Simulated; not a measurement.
Reaction (redistribution): `[CH3][AlH][TeH]` + `C#CC[SiH3]` → `C#CC[TeH]` + `[CH3][AlH][SiH3]`

Isolated molecules relaxed with PBE0-D4/def2-TZVP; ΔE leaves out vibrations. CCSD(T)/CBS is the MP2 limit (def2-TZVPP, def2-QZVPP) plus CCSD(T) − MP2 in def2-TZVPP, frozen cores. DFT in def2-TZVPP. def2 core potentials past Kr. For Te outer-core shells are correlated without core-valence functions, which leaves a few kJ/mol of doubt a bond.

```tsv
species	PBE0 energy (Eh)
`[CH3][AlH][TeH]`	-551.46815
`C#CC[SiH3]`	-407.12440
`C#CC[TeH]`	-384.57227
`[CH3][AlH][SiH3]`	-573.96078
```

Question: Work out ΔE.

Answer: ΔE = (-384.57227) + (-573.96078) − (-551.46815) − (-407.12440) = 0.05950 Eh = +156.2 kJ/mol. CCSD(T)/CBS gives +160.2 kJ/mol.

Largest T1 diagnostic among the species: 0.012.

From r2SCAN to r2SCAN0 (25 % exact exchange), in def2-TZVPP and without D4, ΔE moves by +6.0 kJ/mol. Leaving LDA and LC-ωPBE aside and taking each functional with its dispersion term where it has one, the values, not all of them listed here, spread over 23.6 kJ/mol, from revPBE-D4 to r2SCAN0-D4. LDA lies +7.7 kJ/mol from PBE without D4. At CCSD(T), def2-SVP lies +5.1 kJ/mol from the extrapolated value and def2-TZVPP −2.8 kJ/mol.

Wall times of runs on species here (8 to 10 atoms): revPBE-D4/def2-TZVPP single point (4 runs), 1.7 to 2.3 s each; PBE0-D4/def2-TZVP vibrational analysis (4 runs), 1.8 to 1.9 min each. They ran on 2 threads of AMD EPYC 9R14 or Arm Neoverse V2 (where recorded). Some hosts were shared with other jobs. The program was a development build.
